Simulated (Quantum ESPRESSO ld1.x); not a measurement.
All-electron atom: Po LXIV in [Ar] 3d3. Calculated with ld1.x of Quantum ESPRESSO 7.5: Dirac Kohn-Sham, BLYP, spin-unpolarised, spherical densities, point nucleus; open shells are shared between the two j in proportion to 2j + 1.

Spin-orbit splittings of the eigenvalues, e(l+1/2) - e(l-1/2), with zeta = 2 splitting/(2l+1) and mean radii in bohr:

[
 {"shell": "2p", "occ.": "6", "splitting (eV)": "2488", "zeta (eV)": "1659", "<r> j=l-1/2": "0.05256", "<r> j=l+1/2": "0.06155"},
 {"shell": "3p", "occ.": "6", "splitting (eV)": "632.9", "zeta (eV)": "421.9", "<r> j=l-1/2": "0.1499", "<r> j=l+1/2": "0.1640"},
 {"shell": "3d", "occ.": "3", "splitting (eV)": "141.0", "zeta (eV)": "56.39", "<r> j=l-1/2": "0.1405", "<r> j=l+1/2": "0.1448"}
]

Time and hardware: the calculation behind this took 0.83 s on one thread (processor not recorded).
